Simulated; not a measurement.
Species: U IV. Configuration: [Rn] 5f(up 2.25, down 0.75) (fractional occupations, a model configuration). Method: scalar-relativistic Kohn-Sham, PBE, spin-polarised, spherical densities, finite nucleus; Fermi nuclear charge, rms radius 5.8571 fm; computed with a radial shooting solver on a logarithmic mesh with Libxc functionals.

Local quantities along the radius. ELF = 1/(1 + alpha^2) is the electron localisation function; alpha = (tau - tau_W)/tau_unif compares the Pauli kinetic energy density with that of the uniform gas (summed over spins); -r V(r) is the screened charge that the Kohn-Sham potential of spin up presents (atomic units). tau is taken from the large components.

| r (bohr) | ELF | alpha | -r V(r) |
|---|---|---|---|
| 0.0005468 | 1.000 | 0.01716 | 91.72 |
| 0.0007351 | 1.000 | 0.01872 | 91.59 |
| 0.0009804 | 1.000 | 0.02088 | 91.42 |
| 0.001318 | 0.999 | 0.02412 | 91.19 |
| 0.001772 | 0.999 | 0.02902 | 90.89 |
| 0.002364 | 0.999 | 0.03654 | 90.49 |
| 0.003178 | 0.998 | 0.04945 | 89.96 |
| 0.004273 | 0.995 | 0.07281 | 89.27 |
| 0.005699 | 0.986 | 0.1173 | 88.38 |
| 0.007662 | 0.955 | 0.2161 | 87.22 |
| 0.0103 | 0.834 | 0.4456 | 85.72 |
| 0.01374 | 0.548 | 0.9078 | 83.89 |
| 0.01847 | 0.340 | 1.392 | 81.51 |
| 0.02483 | 0.437 | 1.135 | 78.61 |
| 0.03312 | 0.677 | 0.6906 | 75.18 |
| 0.04453 | 0.733 | 0.6041 | 70.91 |
| 0.05987 | 0.497 | 1.006 | 65.86 |
| 0.07986 | 0.362 | 1.328 | 60.21 |
| 0.1074 | 0.632 | 0.7626 | 53.79 |
| 0.1444 | 0.655 | 0.7260 | 46.77 |
| 0.1925 | 0.315 | 1.474 | 39.55 |
| 0.2589 | 0.564 | 0.8796 | 32.23 |
| 0.348 | 0.701 | 0.6525 | 25.28 |
| 0.4642 | 0.375 | 1.290 | 19.43 |
| 0.6241 | 0.476 | 1.048 | 14.54 |
| 0.839 | 0.621 | 0.7812 | 10.57 |
| 1.119 | 0.383 | 1.269 | 7.609 |
| 1.505 | 0.524 | 0.9530 | 5.652 |
| 2.023 | 0.621 | 0.7817 | 4.479 |
| 2.698 | 0.292 | 1.559 | 3.789 |
| 3.627 | 0.019 | 7.219 | 3.518 |
| 4.877 | 0.000 | 74.94 | 3.251 |

On this mesh the ELF has minima near r = 0.018, 0.080, 0.19, 0.54, 1.1 bohr, which separate the shells, and maxima near 0.039 (0.74), 0.12 (0.70), 0.35 (0.70), 0.72 (0.63), 1.7 (0.62).

Self-consistent cycle (total energy in hartree, residual of the potential): 1: -27936.14797, 2e+01; 2: -27956.35289, 1e+01; 3: -27960.36956, 1e+00; 4: -27959.97116, 7e-01; 5: -27960.03440, 2e-01; 6: -27960.05001, 5e-02; 7: -27960.05087, 1e-03; 8: -27960.05088, 2e-03; 9: -27960.05089, 6e-05; 10: -27960.05089, 3e-05; 11: -27960.05089, 5e-06; 12: -27960.05089, 2e-06; 13: -27960.05089, 4e-08; 14: -27960.05089, 1e-08.

The calculation behind this needed 0.35 s (wall time) on one thread (processor not recorded).
